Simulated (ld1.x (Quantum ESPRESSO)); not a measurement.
**Configuration tests for Po (Z = 84) (TM)**

ld1.x (Quantum ESPRESSO) 7.5 input, shortened:

```
&input
   title='Po', zed=84., rel=1, dft='PBESOL', iswitch=3,
   config='[Xe] 4f14 5d10 6s2 6p3.5'
 /
 &inputp
   pseudotype=2, tm=.true., lloc=2,
   nlcc=.false.
 /
3
6S  1  0   2.00   0.00  1.70  1.70  0.0
6P  2  1   3.50   0.00  2.20  2.20  0.0
5D  3  2  10.00   0.00  1.40  1.40  0.0
 &test
   configts(1)='5d10 6s2 6p3.5'
 /
```

Energies are relative to the spin-unpolarised reference configuration 5d10 6s2 6p3.5; without spin polarisation the order of configurations can differ from experiment. Not all tests gave a result: 2 of 7 tests not solved or not reliable. Left out of the table: 5d9 6s2 6p4 (solver errors, printed error -1862 eV); 5d9 6s2 6p5 (solver errors, printed error -1872 eV).

```json
{"valence configuration": "5d10 6s2 6p4", "charge": "0", "ΔE all-electron (eV)": "-3.702", "error AE − PS (meV)": "+1.2"}
{"valence configuration": "5d10 6s2 6p3", "charge": "+1", "ΔE all-electron (eV)": "5.545", "error AE − PS (meV)": "-3.3"}
{"valence configuration": "5d10 6s0 6p6", "charge": "0", "ΔE all-electron (eV)": "19.609", "error AE − PS (meV)": "-36"}
```

Task: What are ΔE and the potential's error for 5d10 6s1 6p4?

Result: ΔE = 17.736 eV all-electron; the error (AE − PS) is -14 meV.

Task: What are ΔE and the potential's error for 5d10 6s2 6p2?

Result: ΔE = 22.595 eV all-electron; the error (AE − PS) is -16 meV.

Levels in the configuration 5d10 6s2 6p2:

```tsv
level	all-electron (eV)	pseudo (eV)
5d	-51.477	-51.422
6s	-34.071	-34.075
6p	-21.217	-21.222
```

ld1.x printed “convergence not achieved” for 4 of the counted tests; their residual had stalled under 1e-8, short of the target of 1e-14.

Note: ghost states, extra bound levels that the all-electron valence spectrum of the same l lacks: s at -113.2 eV, p at -34.5 eV. A true bound ghost makes a file unfit for plane-wave use.

Timing: the calculation behind this needed 5.8 s of wall time on one thread (processor not recorded).
